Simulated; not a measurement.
Reaction (ligand exchange at the Al–O bond): `CC(C)(C)[O][AlH2]` + `C=C(F)[SiH2]O` → `C=C(F)[SiH2][O][AlH2]` + `CC(C)(C)O`

Computed with an electronic-structure code on PBE0-D4/def2-TZVP structures; ΔE is electronic, products minus reactants. CCSD(T)/CBS is the MP2 limit (def2-TZVPP, def2-QZVPP) plus CCSD(T) − MP2 in def2-TZVPP, frozen cores. DFT in def2-TZVPP. B3LYP here is the variant with VWN-RPA as its local correlation; programs differ in this. One conformer a species, not always the lowest. Close contacts that the SMILES don't draw, and that count in the energies: Al···F 2.08 Å in `C=C(F)[SiH2][O][AlH2]`.

`CC(C)(C)[O][AlH2]`:

Z-matrix (Å, degrees):
```
C
C 1 1.521
H 1 1.092 2 110.1
H 1 1.092 2 110.1 3 -119.2
H 1 1.092 2 111.1 3 120.4
C 2 1.524 1 110.4 3 178.5
C 2 1.524 1 110.4 3 -59.3
O 2 1.414 1 107.1 3 59.6
H 6 1.094 2 110.5 1 -179.7
H 6 1.093 2 110.1 1 -59.7
H 6 1.093 2 111.2 1 60.3
H 7 1.094 2 110.5 1 179.7
H 7 1.093 2 111.2 1 -60.3
H 7 1.093 2 110.1 1 59.7
Al 8 1.685 2 137.9 1 180.0
H 15 1.578 8 115.6 2 -179.9
H 15 1.586 8 120.8 2 0.0
```

`C=C(F)[SiH2]O`:

```xyz
10

C     1.231   -0.528   -1.012
C     0.838   -0.336    0.236
F     1.718   -0.524    1.249
Si   -0.872    0.196    0.804
O    -1.801    0.577   -0.497
H     0.520   -0.390   -1.816
H     2.244   -0.830   -1.255
H    -1.549   -0.922    1.498
H    -0.700    1.347    1.730
H    -1.630    1.410   -0.938
```

`C=C(F)[SiH2][O][AlH2]`:

```xyz
12

C    -1.727   -0.725   -1.159
C    -0.719   -0.287   -0.439
F     0.397    0.188   -1.185
Si   -0.322   -0.110    1.415
O     1.175    0.474    1.364
Al    2.052    0.828   -0.095
H    -1.716   -0.727   -2.242
H    -2.605   -1.100   -0.648
H    -1.316    0.807    2.028
H    -0.440   -1.446    2.051
H     2.103    2.346   -0.536
H     3.118   -0.247   -0.553
```

`CC(C)(C)O`:

```xyz
15

C     0.045   -1.310    0.599
C     0.230    0.078   -0.002
C     0.079    0.034   -1.511
C    -0.755    1.065    0.611
O     1.565    0.526    0.227
H     0.776   -2.003    0.178
H     0.182   -1.283    1.684
H    -0.957   -1.697    0.400
H     0.811   -0.651   -1.943
H     0.247    1.026   -1.935
H    -0.922   -0.301   -1.791
H    -1.788    0.769    0.413
H    -0.593    2.063    0.198
H    -0.626    1.116    1.696
H     1.706    0.567    1.177
```

```json
{"level": "r2SCAN", "ΔE (kJ/mol)": "-47.7"}
{"level": "B3LYP", "ΔE (kJ/mol)": "-39.7"}
```

(1) What does CCSD(T)/CBS give? (An estimate is asked.)

Largest T1 diagnostic among the species: 0.013.

Answers

(1) Computed: -49.0 kJ/mol. The listed levels differ from it by 1.3, 9.3 kJ/mol.

From PBE to PBE0 (25 % exact exchange), in def2-TZVPP and without D4, ΔE moves by −3.8 kJ/mol.

CCSD(T)/CBS has its own doubt, a few kJ/mol and more with outer-core shells, so smaller differences from it don't rank the levels.

Wall-clock times of runs on species here (10 to 17 atoms): PBE0-D4/def2-TZVPP single point (4 runs), 3.3 to 11 s each on 2 to 4 threads, plus one NVIDIA H100 GPU for one of the runs; MP2/def2-QZVPP single point (4 runs), 20 to 50 s each on 2 to 4 threads, plus one NVIDIA H100 GPU for one of the runs; PBE0-D4/def2-TZVP relaxation (4 runs), 26 s to 2.8 min each on 2 to 4 threads, plus one NVIDIA H100 GPU for one of the runs; CCSD(T)/def2-TZVPP single point (4 runs), 25 s to 17 min each on 2 to 4 threads, plus one NVIDIA H100 GPU for one of the runs. The processor was Arm Neoverse V1 (where recorded). Some hosts and some GPUs were shared with other jobs. The program was a development build.
